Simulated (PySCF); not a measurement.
Members of one series of related molecules.

All values: B3LYP/def2-SVPD (PySCF) at GFN2-xTB geometries, gas phase, one conformer each. Core orbitals are frozen in the response; Δα² is half the sum of the squared differences of the principal polarisabilities.

Question: Rank by HOMO–LUMO gap, lowest first.
A. `[C@@H](Cl)(CC)[SiH2]O`
B. `C=C[C@@H]([SiH3])Cl`
C. `C=C[C@H](Cl)CO`
D. `C1=C[C@@H](Cl)[SiH2]O1`
E. `C=C[C@@H](Cl)[SiH2][SiH2]O`

Answer: D (6.13 eV), E (6.27 eV), B (6.59 eV), C (6.84 eV), A (7.48 eV).

Question: Rank by polarisability anisotropy Δα, lowest first.
A. `[CH2:1]=[CH:2][C@@H:3]([Cl:4])[SiH2:5][SiH2:6][OH:7]` with C1–C2–C3–Cl4 134°, C2–C3–Si5–Si6 -176°, C3–Si5–Si6–O7 -166°, Si5–Si6–O7–H 180°
B. `Cl[C@@H]1C=CO[SiH2]1`
C. `[CH2:1]=[CH:2][C@@H:3]([SiH3:4])[Cl:5]` with C1–C2–C3–Si4 112°
D. `[CH3:1][CH2:2][C@@H:3]([Cl:4])[SiH2:5][OH:6]` with C1–C2–C3–Cl4 65°, C2–C3–Si5–O6 -177°, C3–Si5–O6–H 46°
E. `[CH2:1]=[CH:2][SiH2:3][C@H:4]([Cl:5])[SiH2:6][OH:7]` with C1–C2–Si3–C4 8°, C2–Si3–C4–Cl5 -171°, Si3–C4–Si6–O7 177°, C4–Si6–O7–H -49°

Answer: D (2.71 Å³), B (3.32 Å³), C (4.01 Å³), E (4.46 Å³), A (6.41 Å³).

All values together:

```csv
SMILES,formula,μ (D),HOMO (eV),LUMO (eV),α (Å³),Δα (Å³),electrons,α per electron (Å³)
CC[C@@H](Cl)[SiH2]O,C3H9ClOSi,1.39,-7.72,-0.24,11.99,2.71,66,0.182
C=C[C@@H](Cl)[SiH2][SiH2]O,C3H9ClOSi2,1.66,-7.20,-0.93,16.64,6.41,80,0.208
C=C[SiH2][C@H](Cl)[SiH2]O,C3H9ClOSi2,1.38,-7.74,-0.90,15.59,4.46,80,0.195
C=C[C@H](Cl)CO,C4H7ClO,1.67,-7.71,-0.87,10.37,3.33,56,0.185
C=C[Si@H](Cl)[SiH2]O,C2H7ClOSi2,1.56,-7.48,-1.20,14.34,4.31,72,0.199
C=C[C@@H]([SiH3])Cl,C3H7ClSi,1.83,-7.39,-0.80,11.94,4.01,56,0.213
Cl[C@@H]1C=CO[SiH2]1,C3H5ClOSi,1.70,-6.86,-0.73,11.12,3.32,62,0.179
C=C[C@@H](Cl)[SiH2]OC,C4H9ClOSi,2.61,-7.25,-0.68,14.03,4.18,72,0.195
C=C[C@H](F)[SiH2]O,C3H7FOSi,0.90,-7.18,-0.37,10.10,3.51,56,0.180
```

Conformers: `[CH3:1][CH2:2][C@@H:3]([Cl:4])[SiH2:5][OH:6]` with C1–C2–C3–Cl4 65°, C2–C3–Si5–O6 -177°, C3–Si5–O6–H 46°; `[CH2:1]=[CH:2][C@@H:3]([Cl:4])[SiH2:5][SiH2:6][OH:7]` with C1–C2–C3–Cl4 134°, C2–C3–Si5–Si6 -176°, C3–Si5–Si6–O7 -166°, Si5–Si6–O7–H 180°; `[CH2:1]=[CH:2][SiH2:3][C@H:4]([Cl:5])[SiH2:6][OH:7]` with C1–C2–Si3–C4 8°, C2–Si3–C4–Cl5 -171°, Si3–C4–Si6–O7 177°, C4–Si6–O7–H -49°; `[CH2:1]=[CH:2][C@H:3]([Cl:4])[CH2:5][OH:6]` with C1–C2–C3–Cl4 -109°, C2–C3–C5–O6 57°, C3–C5–O6–H 54°; `[CH2:1]=[CH:2][Si@H:3]([Cl:4])[SiH2:5][OH:6]` with C1–C2–Si3–Cl4 8°, C2–Si3–Si5–O6 -71°, Si3–Si5–O6–H -63°; `[CH2:1]=[CH:2][C@@H:3]([SiH3:4])[Cl:5]` with C1–C2–C3–Si4 112°; `[CH2:1]=[CH:2][C@@H:3]([Cl:4])[SiH2:5][O:6][CH3:7]` with C1–C2–C3–Cl4 130°, C2–C3–Si5–O6 63°, C3–Si5–O6–C7 -179°; `[CH2:1]=[CH:2][C@H:3]([F:4])[SiH2:5][OH:6]` with C1–C2–C3–F4 14°, C2–C3–Si5–O6 60°, C3–Si5–O6–H 38°.

Question: How closely does the mean polarisability follow the number of electrons in this set?

Answer: The correlation coefficient is 0.95; α per electron runs from 0.179 to 0.213 Å³.

Run times: 9 timed runs behind this (TDDFT B3LYP/def2-SVPD; inputs of 11 to 16 atoms) needed 23 s to 2 min of wall time each (median 44 s), on one thread of various Arm Neoverse and Intel Xeon processors. The hosts were shared, so the times are rough.
